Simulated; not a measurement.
Tc27+, configuration [Ne] 3s2 3p3.75 3d0.25 (fractional occupations, a model configuration).

All-electron calculation, non-relativistic Kohn-Sham, Wu-Cohen GGA, spin-polarised, spherical densities, point nucleus; open shells are filled with parallel spins first (spin-orbit coupling, left out, can overturn this in heavy ions); relativity is left out, which matters for an element this heavy. Program: a radial shooting solver on a logarithmic mesh with Libxc functionals.

Energy parts (eV):
part                       energy
total                 -100691.756
kinetic                100673.149
electron-nucleus      -216899.241
Hartree                 17809.188
exchange-correlation    -2274.853

Orbitals (lengths in bohr, moments of r in powers of bohr; <r^-3> diverges for s and p1/2):
| orbital | occ. | eigenvalue (eV) | <r^-3> |
|---|---|---|---|
| 1s up | 1 | -21610.76 | - |
| 1s down | 1 | -21606.94 | - |
| 2s up | 1 | -4100.195 | - |
| 2s down | 1 | -4096.211 | - |
| 2p up | 3 | -3895.233 | 2538 |
| 2p down | 3 | -3890.472 | 2538 |
| 3s up | 1 | -1524.715 | - |
| 3s down | 1 | -1512.013 | - |
| 3p up | 3 | -1451.083 | 584.0 |
| 3p down | 0.75 | -1438.212 | 582.2 |
| 3d up | 0.25 | -1334.466 | 95.24 |
| 3d down | 0 | -1323.132 | 95.84 |

The highest occupied level is 3d up at -1334.5 eV. The electron density at the nucleus is 5.577e+04 e/bohr^3. Summed over all electrons, <r^2> = 1.106 bohr^2, which gives a Langevin (diamagnetic) susceptibility term of -0.876 x 10^-6 cm^3/mol.

The calculation behind this took 0.11 s on one thread (processor not recorded).
